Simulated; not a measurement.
Task: Species: Mt I. Configuration: [Rn] 5f14 6d7 7s2 (a chosen configuration; the ground configuration is not known). Method: scalar-relativistic Kohn-Sham, r2SCAN, spin-polarised, spherical densities, finite nucleus; open shells are filled with parallel spins first (spin-orbit coupling, left out, can overturn this in heavy ions); meta-GGA in the generalised Kohn-Sham scheme; Fermi nuclear charge, rms radius 6.02 fm (estimated from 0.836 A^(1/3) + 0.57 fm); computed with a radial shooting solver on a logarithmic mesh with Libxc functionals. Some entries of the table are withheld. Estimate them.

orbital,occ.,eigenvalue (eV),<r> (bohr),<1/r> (bohr^-1)
1s down,1,-178650.0,0.01033,174.5
1s up,1,-178650.0,0.01033,174.5
2s up,1,-35923.42,0.04334,41.25
2s down,1,-35923.29,0.04334,41.25
2p up,3,-27510.26,0.04306,30.23
2p down,3,-27510.14,0.04306,30.23
3s up,1,-9568.126,0.1128,14.81
3s down,1,-9568.108,0.1128,14.81
3p up,3,-7308.790,0.1216,11.82
3p down,3,-7308.768,0.1216,11.82
3d up,5,-5851.301,0.1120,10.67
3d down,5,-5851.227,0.1120,10.67
4s up,1,-2694.471,0.2409,6.476
4s down,1,-2694.389,0.2409,6.476
4p up,3,-1961.081,0.2679,5.355
4p down,3,-1961.027,0.2679,5.355
4d up,5,-1403.533,0.2768,4.797
4d down,5,-1403.455,0.2768,4.797
4f up,7,-874.7264,0.2640,4.438
4f down,7,-874.6418,0.2640,4.439
5s up,1,-675.7496,0.4802,3.035
5s down,1,-675.4863,0.4802,3.035
5p up,3,-435.7488,0.5516,2.514
5p down,3,-435.5381,0.5517,2.513
5d up,5,-235.3645,0.6253,2.143
5d down,5,-235.1937,0.6252,2.142
6s up,1,-114.0258,1.005,1.351
6s down,1,-113.2580,1.0000,1.359
6p up,3,-52.6188,1.268,1.031
5f up,7,-50.9333,(1),1.678
6p down,3,-50.8710,1.256,1.043
5f down,7,-50.5803,(2),1.683
7s up,1,-9.0461,2.624,0.4857
7s down,1,-7.5037,2.765,0.4576
6d up,5,-6.9892,1.948,0.6651
6d down,2,-4.8363,2.025,0.6497

Result: 
(1) 5f up <r> (bohr): 0.7765
(2) 5f down <r> (bohr): 0.7732

Cost: the run behind this took 0.42 s of wall time on one thread (processor not recorded).
